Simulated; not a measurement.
# Ligand exchange: C3H10AlN + C4H10S → C3H9AlS + C4H11N

Species: C3H10AlN `C[CH](C)[AlH][NH2]`, singlet; C4H10S (1-butanethiol) `CCCCS`, singlet; C3H9AlS `C[CH](C)[AlH][SH]`, singlet; C4H11N (butylamine) `CCCCN`, singlet. The partners trade NH2 for SH: Al–NH2 and C–SH bonds give way to Al–SH and C–NH2.

Shapes, held fixed at every level: PBE0-D4/def2-TZVP. Flexible molecules stand in one conformer, not always the lowest. Programs: an electronic-structure code. Electronic energies: no zero-point or thermal term.

```
               level                    kind  ΔE (kJ/mol)  less CCSD(T)/CBS estimate
r2SCAN-D4/def2-TZVPP                meta-GGA         +0.9                       -2.2
 B3LYP-D4/def2-TZVPP           global hybrid         +3.1                        0.0
  PBE0-D4/def2-TZVPP           global hybrid         -4.3                       -7.4
  wB97M-V/def2-TZVPP  range-separated hybrid         +1.6                       -1.5
      MP2/def2-TZVPP     perturbation theory         +3.6                       +0.5
  CCSD(T)/def2-TZVPP   coupled cluster or CI         +0.9                       -2.2
     CCSD/def2-TZVPP   coupled cluster or CI         +1.2                       -1.9
CCSD(T)/CBS estimate   coupled cluster or CI         +3.1                        0.0
```

The highest level, CCSD(T)/CBS estimate, gives ΔE = +3.1 kJ/mol; the levels span -4.3 to +3.6. That is about zero within the method's error. They disagree on the sign: 7 of 8 are positive. The column of differences is taken from that level and isn't an error. No measured value is set beside it here. The CBS estimate extrapolates MP2 from def2-TZVPP and def2-QZVPP and adds CCSD(T) − MP2 in the triple-zeta set, cores frozen.

Time and hardware: 23 of the runs behind this (inputs of 14 to 16 atoms) took 1.9 s to 18 min of wall time each (median 8.1 s), on 2 to 4 threads of various AMD EPYC, Arm Neoverse and Intel Xeon processors, plus one NVIDIA H100 GPU for 6 of the runs. The hosts and some GPUs were shared, so the times are rough. The program was a development build.
